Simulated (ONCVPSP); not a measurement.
revPBE ONCV dataset for Mn (Z = 25), scalar-relativistic all-electron reference.

| Item | Value |
| --- | --- |
| Element | Mn |
| Generator | ONCVPSP 4.0.1 |
| Type | optimised norm-conserving Vanderbilt (ONCV) |
| Functional | revPBE |
| Relativity | scalar-relativistic |
| Frozen core | [Ne] |
| Valence charge | 15 |
| Reference configuration | 3s2 3p6 3d5 4s2 |
| Partial waves | 3s+4s: rc 1.15 bohr, ncon 4, nbas 8, qcut 9.4 1/bohr, 2 projectors; 3p: rc 1.10 bohr, ncon 4, nbas 8, qcut 13.9 1/bohr, 2 projectors, debl 0.7 Ha; 3d: rc 1.00 bohr, ncon 4, nbas 7, qcut 9.4 1/bohr, 2 projectors, debl 2.1 Ha; f scattering state at 0.31 Ha: rc 1.24 bohr, ncon 3, nbas 7, qcut 12.3 1/bohr, 2 projectors, debl 3.7 Ha |
| Local potential | polynomial inside 0.65 bohr (lpopt 5, dvloc0 0 Ha) |
| Core correction | none |

In the p channel the program set the typed energies aside and used -2.006, 0.250 Ha.

All-electron outer shells of the reference configuration (revPBE, scalar-relativistic, ld1.x):

```
shell  level (eV)  outermost node (bohr)  outermost maximum (bohr)
   2p     -630.12                      –                      0.19
   3s      -85.93                   0.34                      0.74
   3p      -54.59                   0.31                      0.75
   3d       -6.72                      –                      0.76
   4s       -5.05                   1.05                      2.54
```

Results:

| Quantity | Value |
| --- | --- |
| Cutoffs needed | 165 Ha and 193 Ha (the cutoffs (Ha) at which the residual kinetic energy of the hardest occupied pseudo-wave falls to 1 and 0.1 mHa per electron) |
| Ghost test | no bound ghost flagged; GHOST(+) flagged for s at 339.7 eV |
| Largest excitation error | +0.8 meV (all-electron minus pseudo) for 3s2 3p6 3d4 4s0, out of 4 test configurations |

Generation and tests took about 5.4 s on one core of a shared server CPU.
